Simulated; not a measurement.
Nd, configuration [Xe] 4f4 6s2. Calculated with a radial shooting solver on a logarithmic mesh with Libxc functionals: scalar-relativistic Kohn-Sham, PBEsol, spin-polarised, spherical densities, finite nucleus; open shells are filled with parallel spins first (spin-orbit coupling, left out, can overturn this in heavy ions); Fermi nuclear charge, rms radius 4.9123 fm.

Normalised radial functions P(r) = r R(r), r in bohr:

```
   r/bohr * 5s down, o 4f up (the largest magnitude, 0.957, reaches the edge; | marks zero, & curves that meet)
0.0008349                             o*
 0.001328                             o*
 0.002112                             o *
 0.003359                             o  *
 0.005385                             o  *
 0.008564                             o   *
  0.01362                             o   *
  0.02166                             o *
  0.03445                           * o
  0.05479                       *     o
  0.08714                        *    |o
   0.1397                             |  o *
   0.2222                             |        &
   0.3534                      *      |                  o
    0.562                 *           |                         o
   0.8939                             |             *          o
    1.422                             |                o         *
    2.261                             |       o    *
    3.625                             | *o
    5.765                             *o
    9.169                             &
    14.58                             &
```

5s down: eigenvalue -39.290 eV, 4 radial nodes at r = 0.0290, 0.115, 0.301, 0.719 bohr, <r> = 1.48 bohr, 90 % of the charge inside 2.14 bohr. 4f up: eigenvalue -2.586 eV, 0 radial nodes, <r> = 1.10 bohr, 90 % of the charge inside 1.95 bohr.

Cost: the run behind this took 0.35 s of wall time on one thread (processor not recorded).
